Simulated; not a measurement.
Relaxations of different proposals for one formula. Si(Me)2(OMe)2. Multiplicity 1 throughout.

Start A:

```xyz
19

C     -0.5636     0.0905     2.0770
O      0.5193     0.0670     1.1953
Si     0.5193     0.0670    -0.4444
C      2.4153     0.0670    -0.4444
C     -0.4359     1.7216    -0.4444
O     -0.2927    -1.3395    -0.4444
C     -1.3311    -1.7551    -1.2852
H     -0.1665     0.0452     3.0909
H     -1.2258    -0.7635     1.9108
H     -1.1421     1.0093     1.9564
H      2.8026     1.0807    -0.4436
H      2.8171    -0.4362    -1.3164
H      2.8041    -0.4374     0.4340
H     -0.7623     1.9887    -1.4472
H      0.1800     2.5357    -0.0747
H     -1.3219     1.6780     0.1832
H     -1.5719    -2.7874    -1.0277
H     -2.2125    -1.1266    -1.1404
H     -1.0315    -1.7048    -2.3350
```
Charge 0, spin multiplicity 1.

Level of theory: PBE/def2-SVP, restricted.

|  | start | first stationary point | final structure | point group | ΔE (kcal/mol) |
|---|---|---|---|---|---|
| A | ligands placed rigidly round Si3: trigonal monopyramidal | minimum | same bonds, tetrahedral; against E: another conformation, C–O–Si–O torsions 55/174° against 63° | C1 | 1.7 |
| B | square pyramidal with the centre at the apex | minimum | same bonds, tetrahedral | C2 | 0.0 |
| C | square planar, trans C/O, C/O | minimum | same bonds, tetrahedral | C2 | 0.0 |
| D | reference geometry (rough xTB geometry) | minimum | same bonds, tetrahedral; against E: another conformation, C–O–Si–O torsions 55/174° against 63° | C1 | 1.7 |
| E | trigonal monopyramidal, O at the apex | minimum | same bonds, tetrahedral | C2 | 0.0 |

ΔE is the electronic energy of the final structure above the lowest one found. Bonds are judged by distance (1.2 times the sum of covalent radii, 1.32 for bridging hydrogen, 1.5 where pieces are held stiffly; atoms across a flat four-ring of two O, N, S or halogen bridges, and doubly bridged s-block atoms, are not joined). These are local relaxations, not a global search.
